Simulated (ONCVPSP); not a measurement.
PBE ONCV dataset for Cr, non-relativistic all-electron reference.

ONCVPSP 4.0.1 was run on this input:

```
# ATOM AND REFERENCE CONFIGURATION
# atsym  z   nc   nv     iexc    psfile
  Cr 24.00    3    4        4      upf
#
#   n    l    f
    1    0    2.00
    2    0    2.00
    2    1    6.00
    3    0    2.00
    3    1    6.00
    3    2    5.00
    4    0    1.00
#
# PSEUDOPOTENTIAL AND OPTIMIZATION
# lmax
    2
#
#   l,   rc,      ep,       ncon, nbas, qcut
    0    1.55    0.00    4    7    8.00
    1    1.20    0.00    5    9   11.50
    2    1.15    0.00    4    8   13.90
#
# LOCAL POTENTIAL
# lloc, lpopt,  rc(5),   dvloc0
    4    5    0.70    4.00
#
# VANDERBILT-KLEINMAN-BYLANDER PROJECTORs
# l, nproj, debl
    0    2    4.00
    1    2    0.80
    2    2    1.00
#
# MODEL CORE CHARGE
# icmod, fcfact, rcfact
    0    0.00    0.00
#
# LOG DERIVATIVE ANALYSIS
# epsh1, epsh2, depsh
   -4.00    5.00    0.02
#
# OUTPUT GRID
# rlmax, drl
    6.00    0.01
#
# TEST CONFIGURATIONS
# ncnf
    4
# nvcnf
#   n    l    f
    4
    3    0    2.00
    3    1    6.00
    3    2    5.00
    4    0    0.00
#
    4
    3    0    2.00
    3    1    6.00
    3    2    4.00
    4    0    0.00
#
    4
    3    0    2.00
    3    1    6.00
    3    2    3.00
    4    0    0.00
#
    4
    3    0    2.00
    3    1    6.00
    3    2    2.00
    4    0    0.00
#
```

Command:

```bash
oncvpspnr.x < Cr.dat > Cr.out
```

Output (shortened: citation, most of the input echo, consistency checks and plot data are left out):

```
ONCVPSP  (Optimized Norm-Conservinng Vanderbilt PSeudopotential)
scalar-relativistic version 4.0.1

#   n    l    f        energy (Ha)
    1    0    2.00    -2.1439640E+02
    2    0    2.00    -2.4173356E+01
    2    1    6.00    -2.0541235E+01
    3    0    2.00    -2.6647706E+00
    3    1    6.00    -1.6574896E+00
    3    2    5.00    -1.1005728E-01
    4    0    1.00    -1.4379775E-01

Reference configufation results
  iterations    35
  all-electron total energy (Ha)   -1.04403008D+03

Begin loop to  construct optimized pseudo wave functions
and semi-local pseudopoentials for all angular momenta

Calculating optimized projector #   1

 for l=   0

    Fraction of norm inside rc  0.952315
    Optimizing pswf for qcut=   8.01 a_B^-1,  ecut=  32.10 Ha
    Residual kinetic energy error=  1.27D-06 Ha

    Energy error per electron        Cutoff
         Ha          eV             Ha
         0.01000     0.27211       10.06
         0.00100     0.02721       20.27
         0.00010     0.00272       25.26
         0.00001     0.00027       29.02

Calculating optimized projector #   2

 for l=   0

    Fraction of norm inside rc  0.039215
    Optimizing pswf for qcut=   8.01 a_B^-1,  ecut=  32.10 Ha
    Residual kinetic energy error=  1.63D-06 Ha

    Energy error per electron        Cutoff
         Ha          eV             Ha
         0.01000     0.27211        5.09
         0.00100     0.02721       16.17
         0.00010     0.00272       23.61
         0.00001     0.00027       28.71

WARNING wellstate: negative energy specified for n= 4 l=  1
WARNING scattering state with energy  0.25000000
WARNING will be used for the first projector

   Wellstate for l =  1  n =  4
     eigenvalue =   0.2500
     asymptotic potential =   0.7500
     half-point radius =  3.7494

Calculating optimized projector #   1

 for l=   1

    Fraction of norm inside rc  0.760467
    Optimizing pswf for qcut=  11.51 a_B^-1,  ecut=  66.24 Ha
    Residual kinetic energy error=  3.90D-06 Ha

    Energy error per electron        Cutoff
         Ha          eV             Ha
         0.01000     0.27211       18.89
         0.00100     0.02721       38.14
         0.00010     0.00272       52.34
         0.00001     0.00027       62.12

Calculating optimized projector #   2

 for l=   1

    Fraction of norm inside rc  0.053795
    Optimizing pswf for qcut=  11.51 a_B^-1,  ecut=  66.24 Ha
    Residual kinetic energy error=  7.79D-07 Ha

    Energy error per electron        Cutoff
         Ha          eV             Ha
         0.01000     0.27211       14.94
         0.00100     0.02721       20.95
         0.00010     0.00272       43.69
         0.00001     0.00027       56.20

   Wellstate for l =  2  n =  4
     eigenvalue =   0.8899
     asymptotic potential =   1.3899
     half-point radius =  3.4024

Calculating optimized projector #   1

 for l=   2

    Fraction of norm inside rc  0.457562
    Optimizing pswf for qcut=  13.89 a_B^-1,  ecut=  96.43 Ha
    Residual kinetic energy error=  7.29D-06 Ha

    Energy error per electron        Cutoff
         Ha          eV             Ha
         0.01000     0.27211       54.53
         0.00100     0.02721       67.93
         0.00010     0.00272       78.89
         0.00001     0.00027       90.49

Calculating optimized projector #   2

 for l=   2

    Fraction of norm inside rc  0.132650
    Optimizing pswf for qcut=  13.89 a_B^-1,  ecut=  96.43 Ha
    Residual kinetic energy error=  4.44D-07 Ha

    Energy error per electron        Cutoff
         Ha          eV             Ha
         0.01000     0.27211       51.05
         0.00100     0.02721       65.96
         0.00010     0.00272       77.69
         0.00001     0.00027       86.35

Construct Vanderbilt / Kleinmman-Bylander projectors

B matrix Hermiticity error, ll=   0
   1   2    5.1952E-09

  Orthonormal projector coefficients  1.4416E+01  1.9528E+00

B matrix Hermiticity error, ll=   1
   1   2    1.3864E-09

  Orthonormal projector coefficients  9.3060E+00  1.3633E+00

B matrix Hermiticity error, ll=   2
   1   2   -2.7079E-09

  Orthonormal projector coefficients -7.5993E+00 -1.9076E+00

Pseudoatom total energy  -86.545890

Diagnostic tests using Vanderbilt-Kleinman-Bylander pseudopotentials
  1 or more projectors used as specified by nproj input data

   l    rcore       rmatch      e in        delta e   norm test  slope test

   0   1.5580113   1.6053159  -2.6647706   0.0000001   1.0000001   1.0000002
   0   1.5580113   1.6053159  -0.1437977   0.0000000   1.0000000   1.0000000

   1   1.2046404   1.2412159  -1.6574896   0.0000000   1.0000000   1.0000000
   1   1.2046404   1.2412159   0.2500000  -0.0000000   1.0000000   1.0000000

   2   1.1552382   1.1903138  -0.1100573   0.0000000   1.0000000   1.0000000
   2   1.1552382   1.1903138   0.8899427   0.0000000   1.0000000   1.0000000

 Testing for bound ghosts
   n   l    E NL Schr. Eq   E Basis Diag.   E Cutoff

   1   0       -2.664770       -2.664733     78.34
   2   0       -0.143798       -0.041101     78.34

   2   1       -1.657490       -1.657003    272.39

   3   2       -0.110057       -0.075267    257.61

 Testing for highly-localized positive-energy ghosts
       l    <radius>/rc     E Basis Diag.   E Cutoff

       0        0.932829        9.042062     78.34  WARNING - GHOST(+)

Test configuration 0

   n   l     f        eae           eps        diff
   1   0  2.0000 -214.39639632
   2   0  2.0000  -24.17335588
   2   1  6.0000  -20.54123515
   3   0  2.0000   -2.66477058   -2.66477045    1.30D-07
   3   1  6.0000   -1.65748961   -1.65748961    0.00D+00
   3   2  5.0000   -0.11005728   -0.11005728    0.00D+00
   4   0  1.0000   -0.14379775   -0.14379775    0.00D+00

    Total energies and differences
      AE_ref= -1.04403008D+03  AE_tst= -1.04403008D+03  dif=  0.00D+00
      PS_ref= -8.65458900D+01  PS_tst= -8.65458900D+01  dif= -2.80D-10
      PSP excitation error=  2.80D-10

Test configuration 1

   n   l     f        eae           eps        diff
   1   0  2.0000 -214.65422355
   2   0  2.0000  -24.42176056
   2   1  6.0000  -20.79048061
   3   0  2.0000   -2.92106962   -2.92042909    6.41D-04
   3   1  6.0000   -1.91505731   -1.91488230    1.75D-04
   3   2  5.0000   -0.36500428   -0.36504123   -3.70D-05

    Total energies and differences
      AE_ref= -1.04403008D+03  AE_tst= -1.04378095D+03  dif=  2.49D-01
      PS_ref= -8.65458900D+01  PS_tst= -8.62968157D+01  dif=  2.49D-01
      PSP excitation error=  5.52D-05

Test configuration 2

   n   l     f        eae           eps        diff
   1   0  2.0000 -215.18243194
   2   0  2.0000  -24.96574695
   2   1  6.0000  -21.33286502
   3   0  2.0000   -3.44390464   -3.44450145   -5.97D-04
   3   1  6.0000   -2.43165644   -2.43183281   -1.76D-04
   3   2  4.0000   -0.84524280   -0.84517682    6.60D-05

    Total energies and differences
      AE_ref= -1.04403008D+03  AE_tst= -1.04318732D+03  dif=  8.43D-01
      PS_ref= -8.65458900D+01  PS_tst= -8.57031538D+01  dif=  8.43D-01
      PSP excitation error=  2.35D-05

Test configuration 3

psatom: WARNING lschvkbb convergence error n,l,iter=   3   2   3
ea(ii),et,emin,emax -1.100573E-01 -1.210630E-01 -1.210630E-01 -1.210630E-01
run_config: WARNING for fully non-local PS atom, stg. 1
 WARNING no output for configuration 4

Test configuration 4

psatom: WARNING lschvkbb convergence error n,l,iter=   3   2   3
ea(ii),et,emin,emax -1.100573E-01 -1.210630E-01 -1.210630E-01 -1.210630E-01
run_config: WARNING for fully non-local PS atom, stg. 1
 WARNING no output for configuration 5
```

oncvpspnr.x prints “scalar-relativistic version” in its banner although the run is non-relativistic.

The run took about 4.1 s on one core of a shared server CPU.
